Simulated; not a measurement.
## Molecular dynamics of CuSi16

input.yaml

```yaml
crystal:
  lattice:
    - [0.0, 5.43, 5.43]
    - [5.43, 0.0, 5.43]
    - [5.43, 5.43, 0.0]
  atoms:
    - { symbol: Si, position: [-0.00120947, -0.00045035, 0.00224225] }
    - { symbol: Si, position: [0.12395898, 0.12438333, 0.12567565] }
    - { symbol: Si, position: [0.00096313, 0.00052064, 0.50017305] }
    - { symbol: Si, position: [0.12365199, 0.12396627, 0.62865973] }
    - { symbol: Si, position: [0.00193796, 0.49896739, 0.00030127] }
    - { symbol: Si, position: [0.12392235, 0.62612389, 0.12574871] }
    - { symbol: Si, position: [0.00095284, 0.49860239, 0.50026393] }
    - { symbol: Si, position: [0.13357121, 0.62196176, 0.62276813] }
    - { symbol: Si, position: [0.49854764, 0.00190183, 0.00072097] }
    - { symbol: Si, position: [0.62541599, 0.12440172, 0.1259238] }
    - { symbol: Si, position: [0.49831892, 0.00078352, 0.50044576] }
    - { symbol: Si, position: [0.62247359, 0.13167505, 0.6234981] }
    - { symbol: Si, position: [0.49850659, 0.49896382, 0.00084483] }
    - { symbol: Si, position: [0.62450258, 0.62471423, 0.12627128] }
    - { symbol: Si, position: [0.50228336, 0.50079817, 0.49668881] }
    - { symbol: Si, position: [0.62257792, 0.62272176, 0.62366941] }
    - { symbol: Cu, position: [0.75685801, 0.75248937, 0.73925431] }
magnetization:
  spin_polarized: true
basis:
  ecutwfc: 420.0
kpoints:
  mp_grid: { grid: [2, 2, 2] }
hamiltonian:
  xc: pbesol
scf:
  occupations: { method: fermi_dirac, width: 0.05 }
  lower_state_search: "off"
md:
  timestep: 2
  n_steps: 300
  ensemble: nve
  temperature: 3000.0
  initial_velocities: maxwell_boltzmann
  seed: 526204
```

Run as:

```bash
$ dft run input.yaml --threads 2 --pin off --max-ram 5120MiB --backend cpu --events-out ev --progress --plain --runs-dir out
```

It starts from a relaxed structure.

Output, in part (step lines):

```
md step     0: t =     0.00 fs  T =  3000.0 K  F+E_penalty+E_count = -16529.82806917 eV  E_kin = 6.204480 eV  conserved = -16523.62358923 eV  (17 SCF iters)
md step     1: t =     2.00 fs  T =  2953.5 K  F+E_penalty+E_count = -16529.73228059 eV  E_kin = 6.108293 eV  conserved = -16523.62398733 eV  (8 SCF iters)
md step     2: t =     4.00 fs  T =  2816.7 K  F+E_penalty+E_count = -16529.44833481 eV  E_kin = 5.825329 eV  conserved = -16523.62300608 eV  (8 SCF iters)
md step     3: t =     6.00 fs  T =  2599.1 K  F+E_penalty+E_count = -16528.99565058 eV  E_kin = 5.375256 eV  conserved = -16523.62039421 eV  (8 SCF iters)
md step     4: t =     8.00 fs  T =  2321.8 K  F+E_penalty+E_count = -16528.41820102 eV  E_kin = 4.801867 eV  conserved = -16523.61633430 eV  (8 SCF iters)
md step     5: t =    10.00 fs  T =  2016.5 K  F+E_penalty+E_count = -16527.78177124 eV  E_kin = 4.170486 eV  conserved = -16523.61128476 eV  (8 SCF iters)
md step     6: t =    12.00 fs  T =  1721.3 K  F+E_penalty+E_count = -16527.16612092 eV  E_kin = 3.559923 eV  conserved = -16523.60619805 eV  (8 SCF iters)
md step     7: t =    14.00 fs  T =  1473.7 K  F+E_penalty+E_count = -16526.65018083 eV  E_kin = 3.047842 eV  conserved = -16523.60233881 eV  (8 SCF iters)
[... lines left out ...]
md step   300: t =   600.00 fs  T =   702.0 K  F+E_penalty+E_count = -16525.06041637 eV  E_kin = 1.451930 eV  conserved = -16523.60848675 eV  (7 SCF iters)
```

The steps, from the saved trajectory:

```csv
time (fs),T (K),potential energy less start (eV),conserved less start (meV/atom)
0,3000,0.000,0.00
20,1215,3.710,1.14
40,1924,2.236,0.64
60,1214,3.708,0.91
80,934,4.286,0.82
100,934,4.286,0.83
120,1113,3.916,0.76
140,983,4.186,0.84
160,1105,3.933,0.81
180,906,4.344,0.81
200,932,4.291,0.76
220,1007,4.137,0.86
240,1181,3.774,0.66
260,786,4.594,0.91
280,938,4.276,0.71
300,942,4.271,0.81
320,910,4.338,0.85
340,807,4.550,0.89
360,950,4.254,0.80
380,715,4.742,0.92
400,1033,4.081,0.74
420,837,4.488,0.83
440,454,5.282,0.95
460,566,5.048,0.89
480,852,4.455,0.77
500,589,5.002,0.99
520,1098,3.945,0.73
540,737,4.696,0.87
560,858,4.443,0.75
580,918,4.321,0.88
600,702,4.768,0.89
```

All steps were run. The conserved energy stayed within 1.4 meV per atom of its start (net change 0.89 meV per atom), so the integration is sound. A run of 0.6 ps of so small a system gives no equilibrium averages. Limits of this set-up: coarse k mesh, a small cell, in which the defect meets its images.

Mean squared displacements from the first frame to the last, about the centre of mass: Si 1.29 Å², Cu 1.97 Å².

Last frame:

```xyz
17
Lattice="0.0000 5.4300 5.4300 5.4300 0.0000 5.4300 5.4300 5.4300 0.0000" Properties=species:S:1:pos:R:3
Si -0.043 -1.135 -0.257
Si 1.401 2.109 0.743
Si 2.658 4.139 0.079
Si 4.526 3.740 2.117
Si 2.562 0.278 1.960
Si 4.970 1.295 4.766
Si 4.554 1.585 2.569
Si 6.620 4.252 3.236
Si 0.016 3.921 2.113
Si 1.431 2.925 3.779
Si 3.701 5.482 3.582
Si 4.102 8.069 3.807
Si 3.160 2.183 5.805
Si 3.641 4.409 5.673
Si 5.828 6.242 4.873
Si 6.766 6.071 6.991
Cu 7.405 7.575 9.286
```

The run took 14 min on 2 threads of Intel(R) Xeon(R) Platinum 8488C (Sapphire Rapids) (shared host), peak memory 0.85 GiB.
